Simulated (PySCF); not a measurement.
Al2(mu-H)2(H)4 (Al2H6), SMILES [AlH3].[AlH3] (of the two monomers; the molecule is their bridged dimer), neutral, multiplicity 1. Atoms are numbered in the order given.

```xyz
8

Al     0.0000     0.0000     1.2991
Al     0.0000     0.0000    -1.2991
H     -1.1580     0.0000     0.0000
H      0.0000     1.4192     1.9874
H      0.0000    -1.4192     1.9874
H      1.1580     0.0000     0.0000
H      0.0000     1.4192    -1.9874
H      0.0000    -1.4192    -1.9874
```
Charge 0, spin multiplicity 1.

Geometry optimised at PBE0-D3(BJ)/def2-TZVP. The isomer is the one that the SMILES or the coordinates give; other isomers of the formula were not compared.

Level of theory: PBE0-D3(BJ)/def2-TZVP (PySCF).

Frequencies are harmonic and unscaled.

```
mode  ν (cm⁻¹)  IR (km/mol)  Raman (Å⁴/amu)  depolarisation  moving atoms (share of kinetic energy)
----  --------  -----------  --------------  --------------  --------------------------------------
1          199         13.2             0.0               –                                 H 100 %
2          377          0.0            13.4            0.16                          Al 91 %, H 9 %
3          416          0.0             0.0               –                                 H 100 %
4          461          0.0             5.3            0.75                         H 85 %, Al 15 %
5          482          0.0             0.9            0.75                         H 84 %, Al 16 %
6          624        253.7             0.0               –                                  H 95 %
7          700        595.2             0.0               –                                  H 94 %
8          737          0.0            16.8            0.75                                 H 100 %
9          742          0.0            13.7            0.74                                  H 93 %
10         821        183.4             0.0               –                                  H 96 %
11        1304        296.5             0.0               –                                  H 95 %
12        1412          0.0             7.3            0.75                                  H 99 %
13        1478       1003.2             0.0               –                                  H 97 %
14        1525          0.0            75.7            0.06                                 H 100 %
15        1950        127.8             0.0               –                                  H 99 %
16        1956          0.0           563.6            0.07                                  H 99 %
17        1966          0.0           145.9            0.75                                  H 95 %
18        1973        379.0             0.0               –                                  H 94 %
```
